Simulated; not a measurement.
Q: Method: non-relativistic Kohn-Sham, LDA (Slater exchange, Perdew-Wang correlation), spin-polarised, spherical densities, point nucleus; open shells are filled with parallel spins first (spin-orbit coupling, left out, can overturn this in heavy ions); computed with a radial shooting solver on a logarithmic mesh with Libxc functionals. Response by self-consistent Sternheimer equations with the Hartree and adiabatic LDA kernel. For heavy and open-shell atoms this level of theory can miss by tens of per cent. Estimate the static dipole polarisabilities of Os ([Xe] 4f14 5d6 6s2) and Bh+ ([Rn] 5f14 6d4 7s2) and the C6 coefficients of the three pairs.

A: alpha = 74.70 and 60.48 bohr^3; C6 = 866.5 (Os-Os), 761.2 (Os-Bh+), 672.6 (Bh+-Bh+) hartree bohr^6.

Cost: of two timed runs behind this, the shorter took 2.2 s of wall time and the longer 2.8 s, on one thread (processor not recorded).
